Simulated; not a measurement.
Reactions of `CCC(C)C(C)C`.

Calculated with an electronic-structure code (gas phase, PBE0-D4/def2-TZVP geometries, no zero-point term in ΔE). CBS: MP2 limit from def2 TZ/QZ plus the TZ coupled-cluster correction, frozen cores. This one scheme is used for every species. Functionals use def2-TZVPP. B3LYP here is the variant with VWN-RPA as its local correlation; programs differ in this. def2 core potentials past Kr. For Br, Ga, Hf, In outer-core shells are correlated without core-valence functions, which leaves a few kJ/mol of doubt a bond. Scalar relativity is left out up to krypton. One conformer a species, not always the lowest. Close contacts that the SMILES don't draw, and that count in the energies: H···Hf 2.70 Å in `C[S][Hf]([F])([F])[F]`.

```
                                                                                        reaction  CCSD(T)/CBS(def2) (kJ/mol)
`CCC(C)C(C)C` + `C[N](C)[Hf]([OH])([Cl])[N](C)C` → `CC[O][Hf]([Cl])([N](C)C)[N](C)C` + `CCC(C)C`                          31
                                     `CCC(C)C(C)C` + `[SiH3]OBCl` → `CB(Cl)O[SiH3]` + `CCC(C)CC`                         -49
                                                    `CCC(C)C(C)C` + HCl → `CC(C)C(C)Cl` + ethane                           5
                                     `CCC(C)C(C)C` + tert-butylamine → `CCNC(C)(C)C` + `CCC(C)C`                          36
                `CCC(C)C(C)C` + `[F][Hf]([F])([F])[SH]` → `C[S][Hf]([F])([F])[F]` + `CC(C)C(C)C`                          14
                                                      `CCC(C)C(C)C` + CH₃OH → `CC(C)CO` + `CCCC`                           ?
                        `CCC(C)C(C)C` + `C[O][Ga]([OH])[O]C` → `C[O][Ga]([O]C)[O]C` + `CCCC(C)C`                          63
                        `CCC(C)C(C)C` + `C[O][In]([OH])[SH]` → `C[O][In]([SH])[O]C(C)C` + `CCCC`                          27
                                                       `CCC(C)C(C)C` + NH₃ → CH₃NH₂ + `CCC(C)CC`                           ?
                      `CCC(C)C(C)C` + `[OH][Ga]([SH])[Br]` → `C[O][Ga]([SH])[Br]` + `CC(C)C(C)C`                           ?
```

(1) Fill in the missing values. (Estimate.)

Largest T1 diagnostic: 0.016, for `[F][Hf]([F])([F])[SH]`.

Results:

(1) Computed: `CCC(C)C(C)C` + CH₃OH → `CC(C)CO` + `CCCC`: -15.4 kJ/mol; `CCC(C)C(C)C` + NH₃ → CH₃NH₂ + `CCC(C)CC`: +47.8 kJ/mol; `CCC(C)C(C)C` + `[OH][Ga]([SH])[Br]` → `C[O][Ga]([SH])[Br]` + `CC(C)C(C)C`: +50.7 kJ/mol.

Wall-clock times of runs on species here (2 to 28 atoms): PBE0-D4/def2-TZVPP single point (27 runs), 0.2 to 21 s each on 2 to 11 threads, plus one NVIDIA H100 GPU for 12 of the runs; CCSD(T)/def2-TZVPP single point (27 runs), 0.25 s to 10 min each on 2 to 11 threads, plus one NVIDIA H100 GPU for 17 of the runs; PBE0-D4/def2-TZVP relaxation (27 runs), 0.65 s to 2.3 min each on 2 to 11 threads, plus one NVIDIA H100 GPU for 15 of the runs; PBE0-D4/def2-TZVP vibrational analysis (13 runs), 1.5 s to 5.1 min each on 2 to 4 threads, plus one NVIDIA H100 GPU for 2 of the runs. They ran on various AMD EPYC and Intel Xeon processors (where recorded). Some hosts and some GPUs were shared with other jobs. The program was a development build.
